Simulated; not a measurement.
Two structures of CH4AlClO2, singlet, reached by relaxing down either side of one saddle point (PBE0-D4/def2-TZVP). Energies are electronic, without zero-point energy. Basis: def2-TZVPP and def2-QZVPP; cores frozen in the correlated methods. Extrapolation: Hartree–Fock as exp(−7.88 √X), correlation as X^−2.97. First:

| atom | x (Å) | y (Å) | z (Å) |
| --- | --- | --- | --- |
| Al1 | -0.4869 | -0.5570 | 1.1820 |
| O2 | -0.8175 | 0.9262 | 1.9087 |
| O3 | 0.1581 | -0.7504 | -0.3474 |
| C4 | 0.5881 | 0.0563 | -1.4026 |
| H5 | 0.4771 | 1.1274 | -1.1911 |
| Cl6 | -0.9156 | -2.2694 | 2.2733 |
| H7 | -0.6602 | 1.7747 | 1.4995 |
| H8 | 0.0129 | -0.1703 | -2.3058 |
| H9 | 1.6439 | -0.1375 | -1.6164 |

Second:

Al1  (-0.384, -0.591, 0.269)
O2  (-0.567, 1.210, 0.972)
O3  (1.257, -0.322, -0.207)
C4  (0.410, -0.478, -1.426)
H5  (0.350, 1.498, 0.812)
Cl6  (-1.392, -1.703, 1.740)
H7  (-0.787, 1.327, 1.903)
H8  (0.694, -1.355, -2.009)
H9  (0.418, 0.415, -2.055)
(Å)

Task: Which bonds change from the first to the second?

Result: CH₄AlClO₂ ([CH3][O][Al]([OH])[Cl]) → CH₂AlClO ([Cl][Al]1[CH2][O]1) + H₂O (still joined by a long Al–O bond); bonds formed: Al1–C4, O2–H5; bonds broken: C4–H5; bonds weakened to dative contacts: Al1–O2.

Task: Give the saddle point's structure and its height above each. (To be estimated.)

Result: The calculation gives: 301.7 kJ/mol above the first and 53.1 kJ/mol above the second (CCSD(T) at an estimated basis limit (MP2 extrapolated from triple and quadruple zeta, plus CCSD(T) − MP2 in triple zeta)).
```tsv
atom	x (Å)	y (Å)	z (Å)
Al1	-0.3045	-0.7037	0.6264
O2	-0.6212	1.1013	0.9682
O3	1.2229	-0.8865	-0.0980
C4	0.4295	-0.1391	-1.1069
H5	-0.3472	0.9950	-0.1069
Cl6	-1.5399	-1.9910	1.6824
H7	-0.0139	1.6524	1.4747
H8	0.1865	-0.7612	-1.9721
H9	0.9876	0.7327	-1.4677
```

No T1 diagnostic of these runs exceeds 0.014.

Labels in which every atom is bracketed show which atoms are joined, not bond orders.

For scale, one of the runs: CCSD(T)/def2-TZVPP, 233 basis functions, launched by `dft run in.yaml --threads 4 --pin off --events-out ev --progress --plain --max-ram 9574MiB`. Hardware: 4 CPU threads of an Intel Xeon, shared host. Wall time 2.5 min; peak host memory 4.1 GiB.
